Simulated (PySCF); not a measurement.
From one molecule to another.

First species: C₅H₄S.
SMILES with atom numbers: `[CH:1]#[C:2][C:3]([CH3:4])=[C:5]=[S:6]` (hydrogens: H7 on C1; H8, H9, H10 on C4)

Second species: C₇H₁₀O.
SMILES with atom numbers: `[O:1]=[C:2]1[C@H:3]2[CH2:4][CH2:5][C@@H:6]1[CH2:7][CH2:8]2` (hydrogens: H9 on C3; H10, H11 on C4; H12, H13 on C5; H14 on C6; H15, H16 on C7; H17, H18 on C8)

Levels: PBE0/def2-SVPD for HOMO energy, LUMO energy, HOMO–LUMO gap and static isotropic polarisability; TDDFT PBE0/def2-SVPD for lowest singlet excitation; TDA PBE0/def2-SVPD for lowest triplet excitation (Tamm–Dancoff); ΔSCF PBE0/def2-SVPD for vertical ionisation energy. Geometries: PBE0-D3(BJ)/def2-SVP. Each structure is a single optimised conformer of the isolated species, non-relativistic unless stated. Electronic properties by PySCF.

```
                                property  column X  column Y
                             HOMO energy  -6.85 eV  -6.25 eV
                             LUMO energy  -0.37 eV  -2.47 eV
                           HOMO–LUMO gap   6.48 eV   3.78 eV
               lowest singlet excitation   4.31 eV   2.14 eV
lowest triplet excitation (Tamm–Dancoff)   3.74 eV   1.80 eV
         static isotropic polarisability   77.3 au   87.7 au
              vertical ionisation energy   8.85 eV   8.11 eV
```

Task: Which column belongs to which species?

Result: Column X is the second species and column Y the first. The first has 10 atoms and 50 electrons, the second 18 and 60.

Task: How does each property change from the first species to the second?

Result: HOMO energy -0.60 eV; LUMO energy +2.10 eV; HOMO–LUMO gap +2.70 eV; lowest singlet excitation +2.17 eV; lowest triplet excitation (Tamm–Dancoff) +1.94 eV; static isotropic polarisability -10.4 au; vertical ionisation energy +0.74 eV.

On the first: The ΔSCF ionisation energy exceeds −ε(HOMO) by 1.86 eV with PBE0. The polarisability is 13.00 Å³ as a volume (1 au = 0.148185 Å³), or 1.75 au for each of the 50 electrons.

On the second: No computed singlet falls in the visible range (750 to 380 nm, 1.65 to 3.26 eV); S1 lies 1.05 eV above its blue end. The 10 singlets span 4.31 to 7.88 eV, and their oscillator strengths add up to 0.06.

Run times: of two timed runs behind this (TDDFT PBE0/def2-SVPD; inputs of 10 to 18 atoms), the shorter took 54 s of wall time and the longer 85 s, on one thread (processor not recorded).
